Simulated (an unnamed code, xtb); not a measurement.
# C5H4FNO: 10 structures ranked

10 gas-phase structures of C5H4FNO, from a drawn sample of its isomers (lower ones may exist). Each was relaxed with GFN2-xTB:

A. `CC(=O)/C(F)=C\C#N`, a singlet
B. `[O-][n+]1ccccc1F`, a singlet
C. `O=C1CC(F)=CC=N1`, a singlet
D. `N#C[C@]1(F)CCC1=O`, a singlet
E. `N#CC1=CC[C@H](F)O1`, a singlet
F. `N#C[C@]1(F)CC=CO1`, a singlet
G. `N#C[C@@H]1COC=C1F`, a singlet
H. `N#C[C@@H]1C=C(F)CO1`, a singlet
I. `N#C[C@@H]1OCC=C1F`, a singlet
J. `C=Cc1conc1F`, a singlet

Problem. Make a reasoned guess at their ranking by r2SCAN-D4/def2-SVP single-point energy.

Solution. Calculated order at r2SCAN-D4/def2-SVP: C (0.0), E (53.3), A (57.2), F (80.3), B (101.2), D (110.4), H (121.8), G (123.0), I (126.2), J (151.2) kJ/mol. Less than 1 kcal/mol parts E and A; H and G; G and I, so the order within those pairs means little.

Energies above the lowest of each column, in kJ/mol; the last columns are at PBE-D3(BJ)/def2-SVP geometries and were run for some of them only (a dash: not run or not comparable):

| structure | GFN2-xTB | HF/STO-3G | r2SCAN-D4/def2-SVP | PBE-D3(BJ)/def2-SVP | CCSD(T)/def2-SVP + ΔMP2/def2-TZVPP |
| --- | --- | --- | --- | --- | --- |
| C | 0.0 | 93.4 | 0.0 | 0.0 | 0.0 |
| E | 46.1 | 0.0 | 53.3 | 55.7 | 10.1 |
| A | 118.4 | 111.8 | 57.2 | 57.6 | 25.6 |
| F | 74.2 | 19.3 | 80.3 | 83.1 | – |
| B | 79.7 | 294.8 | 101.2 | – | – |
| D | 112.8 | 60.1 | 110.4 | – | – |
| H | 99.1 | 38.1 | 121.8 | – | – |
| G | 77.7 | 29.4 | 123.0 | – | – |
| I | 102.6 | 40.6 | 126.2 | – | – |
| J | 100.6 | 133.9 | 151.2 | – | – |

CCSD(T)/def2-SVP + ΔMP2/def2-TZVPP puts C lowest of those it was run on; HF/STO-3G picks E. Flexible structures stand in one conformer each, not always the lowest. Frequencies (GFN2-xTB) were run for A, C, E alone. The ΔMP2 step shifts differences by up to 13.9 kJ/mol, which makes them less sure. ΔMP2 is the change of the MP2 energy from the smaller to the larger basis.

Over these structures GFN2-xTB departs from r2SCAN-D4/def2-SVP by 21.4 kJ/mol on average once a common shift is removed. The r2SCAN-D4/def2-SVP energy: about 1.7 s on a shared host. (unnamed code, xtb 6.7.1.)

Hardware used for the timed runs behind this: 4 threads of Arm Neoverse V1. The machines were shared, and the unnamed code was a development build.
